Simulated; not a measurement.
Reaction (formal exchange of groups at a Zn–O bond): `[OH][Zn][O][SiH3]` + SiH₄ → `[OH][Zn][SiH3]` + `O[SiH3]`

Calculated with an electronic-structure code (gas phase, PBE0-D4/def2-TZVP geometries, no zero-point term in ΔE). CCSD(T)/CBS adds triple-zeta CCSD(T) − MP2 to the extrapolated MP2 energy (def2 sets, frozen cores). This one scheme is used for every species. Functionals use def2-TZVPP. B3LYP here is the variant with VWN-RPA as its local correlation; programs differ in this. HSE06 is defined as in plane-wave codes. Scalar relativity is left out up to krypton. One conformer a species, not always the lowest.

Q: Is it downhill or uphill in electronic energy at CCSD(T)/CBS, and by how much? (Best estimate.)

A: The calculation gave: Uphill: ΔE = +24.4 kJ/mol.

Q: What do these levels give: BLYP-D4, PBE0-D4, HSE06-D4, B3LYP, r2SCAN0, CCSD(T)/def2-TZVPP? (Estimate.)

A: The calculation gave: BLYP-D4 14.1, PBE0-D4 5.8, HSE06-D4 5.9, B3LYP 15.6, r2SCAN0 15.0, CCSD(T)/def2-TZVPP 29.1 kJ/mol.

Largest T1 diagnostic among the species: 0.016.

From BLYP to BHLYP (50 % exact exchange), in def2-TZVPP and without D4, ΔE moves by +12.4 kJ/mol. Leaving LDA and LC-ωPBE aside and taking each functional with its dispersion term where it has one, the values, not all of them listed here, spread over 25.2 kJ/mol, from PBE-D4 to BHLYP-D4. At CCSD(T), def2-SVP lies +15.9 kJ/mol from the extrapolated value and def2-TZVPP +4.6 kJ/mol.

Wall times of runs on species here (5 to 8 atoms): CCSD(T)/def2-SVP single point (2 runs), 0.15 to 0.4 s each on 2 threads; PBE0-D4/def2-TZVP vibrational analysis (4 runs), 9 s to 2.5 min each on 2 to 4 threads. They ran on AMD EPYC 7R43 or Arm Neoverse V2 (where recorded). Some hosts were shared, and the program was a development build.
